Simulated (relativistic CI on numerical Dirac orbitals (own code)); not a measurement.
# Inner-shell lines of Pm XXXVII

Calculated at this level of theory: Dirac-Coulomb-Breit CI, orbitals from a KLI potential per configuration, a model potential for QED, valence Slater integrals scaled by 0.9 (own radial code, finite nucleus).

CI space (outside the closed core 2s2 2p6 3s2 3p6): 1s²3d⁷, 1s3d⁷4p. Levels of other configurations are missing.

The table holds the strongest lines. The upper levels have an inner-shell vacancy. Auger decay, open to those above the ionisation limit, is not computed, and radiative decays to configurations outside the model are missing too. Absolute energies can be off by a few tenths of a per cent, and at this charge the scaling can make term splittings too narrow, so close lines can change order. LS names give the leading component, which can be well under half, for lower levels too. Brackets number the levels in order of energy.

```csv
λ (Å),Upper,Lower,A (s⁻¹),gA (s⁻¹)
0.273114,1s3d⁷4p ⁴G°11/2 [21],1s²3d⁷ ⁴F9/2 [1],2.79e+14,3.34e+15
0.273105,1s3d⁷4p ²I°13/2 [48],1s²3d⁷ ²H11/2 [9],2.99e+14,4.19e+15
0.273104,1s3d⁷4p ²H°11/2 [36],1s²3d⁷ ²G9/2 [5],2.82e+14,3.38e+15
0.273102,1s3d⁷4p ²G°9/2 [55],1s²3d⁷ ²G7/2 [10],2.86e+14,2.86e+15
0.273101,1s3d⁷4p ⁶G°9/2 [33],1s²3d⁷ ⁴F7/2 [4],2.68e+14,2.68e+15
0.273092,1s3d⁷4p ²I°11/2 [96],1s²3d⁷ ²H9/2 [15],2.98e+14,3.57e+15
0.273084,1s3d⁷4p ²G°9/2 [54],1s²3d⁷ ²H11/2 [9],2.99e+14,2.99e+15
0.272843,1s3d⁷4p ⁴G°11/2 [62],1s²3d⁷ ⁴F9/2 [1],6.18e+14,7.41e+15
0.272838,1s3d⁷4p ²D°5/2 [75],1s²3d⁷ ²P3/2 [2],5.33e+14,3.20e+15
0.272836,1s3d⁷4p ²F°7/2 [87],1s²3d⁷ ²D5/2 [3],6.29e+14,5.03e+15
0.272835,1s3d⁷4p ⁴F°9/2 [64],1s²3d⁷ ⁴F9/2 [1],5.39e+14,5.39e+15
0.272831,1s3d⁷4p ²I°13/2 [146],1s²3d⁷ ²H11/2 [9],6.14e+14,8.60e+15
0.27283,1s3d⁷4p ²F°5/2 [89],1s²3d⁷ ²D5/2 [3],4.76e+14,2.86e+15
0.272829,1s3d⁷4p ⁴G°9/2 [112],1s²3d⁷ ⁴F7/2 [4],5.80e+14,5.80e+15
0.272829,1s3d⁷4p ²H°11/2 [124],1s²3d⁷ ²G9/2 [5],6.27e+14,7.52e+15
0.272826,1s3d⁷4p ²F°7/2 [68],1s²3d⁷ ⁴F9/2 [1],5.05e+14,4.04e+15
0.272825,1s3d⁷4p ⁴D°7/2 [136],1s²3d⁷ ⁴P5/2 [7],3.60e+14,2.88e+15
0.272824,1s3d⁷4p ⁴F°7/2 [113],1s²3d⁷ ⁴F7/2 [4],4.17e+14,3.34e+15
0.272822,1s3d⁷4p ²G°9/2 [129],1s²3d⁷ ²G9/2 [5],5.20e+14,5.20e+15
0.27282,1s3d⁷4p ²G°7/2 [162],1s²3d⁷ ²G7/2 [10],4.33e+14,3.46e+15
0.272819,1s3d⁷4p ²G°7/2 [170],1s²3d⁷ ²F5/2 [11],5.64e+14,4.51e+15
0.272818,1s3d⁷4p ²F°7/2 [221],1s²3d⁷ ²D5/2 [18],3.92e+14,3.14e+15
0.272817,1s3d⁷4p ²H°9/2 [163],1s²3d⁷ ²G7/2 [10],4.69e+14,4.69e+15
0.272817,1s3d⁷4p ²I°11/2 [203],1s²3d⁷ ²H9/2 [15],4.04e+14,4.84e+15
0.272817,1s3d⁷4p ²F°5/2 [171],1s²3d⁷ ²F5/2 [11],4.45e+14,2.67e+15
0.272815,1s3d⁷4p ⁴D°5/2 [117],1s²3d⁷ ⁴F7/2 [4],4.76e+14,2.86e+15
0.272814,1s3d⁷4p ²F°7/2 [185],1s²3d⁷ ⁴F5/2 [12],4.54e+14,3.63e+15
0.272813,1s3d⁷4p ⁴P°5/2 [145],1s²3d⁷ ⁴P5/2 [7],4.65e+14,2.79e+15
0.272812,1s3d⁷4p ²G°7/2 [206],1s²3d⁷ ²H9/2 [15],4.68e+14,3.75e+15
0.272811,1s3d⁷4p ²H°11/2 [154],1s²3d⁷ ²H11/2 [9],4.29e+14,5.15e+15
0.272808,1s3d⁷4p ²F°7/2 [215],1s²3d⁷ ²F7/2 [17],6.28e+14,5.02e+15
0.272808,1s3d⁷4p ²H°9/2 [216],1s²3d⁷ ²F7/2 [17],4.12e+14,4.12e+15
0.272805,1s3d⁷4p ²G°9/2 [209],1s²3d⁷ ²H9/2 [15],3.07e+14,3.07e+15
0.272793,1s3d⁷4p ²F°5/2 [231],1s²3d⁷ ²D3/2 [19],5.85e+14,3.51e+15
0.272791,1s3d⁷4p ²D°5/2 [225],1s²3d⁷ ²D5/2 [18],5.63e+14,3.38e+15
```

Timing: the run behind this took 0.28 s (wall time) on one thread (processor not recorded).
